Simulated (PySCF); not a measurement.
C3H9NSi, SMILES C/N=C/[SiH2]C.

Geometry: r2SCAN-D4/def2-SVP. The structure was generated by enumeration; whether it is a known compound was not checked. One conformer was computed; it need not be the lowest.

Two levels are set side by side: TDA-PBE/def2-SVPD (PySCF) and TDA-B3LYP/def2-SVPD (PySCF). Vertical, same geometry. The lowest singlet is HOMO→LUMO 99 % with PBE and HOMO→LUMO 99 % with the other functional; states are paired by order. Differences are taken from unrounded values.

| quantity | TDA-B3LYP |
|---|---|
| lowest singlet excitation (eV) | 4.47 |
| lowest triplet excitation (TDA) (eV) | 3.60 |
| first bright state (f over 0.05) (eV) | 6.70 |
| its oscillator strength | 0.09 |

Problem. What does TDA-PBE give, and how far is it from TDA-B3LYP? (An estimate is asked for; the answer gives what the named calculation found.)

Solution. 
```
quantity                               TDA-PBE  TDA-PBE minus TDA-B3LYP
-------------------------------------  -------  -----------------------
lowest singlet excitation (eV)            4.30                    -0.17
lowest triplet excitation (TDA) (eV)      3.43                    -0.17
first bright state (f over 0.05) (eV)     5.96                    -0.73
its oscillator strength                   0.06                    -0.03
```

Functionals without exact exchange tend to place singlet excitations lower, as here. Differences between two approximate levels are no errors against the true value.

Rough cost on one machine, each run with all the roots and properties that it gave: TDA-B3LYP against TDA-PBE within a factor of 2.
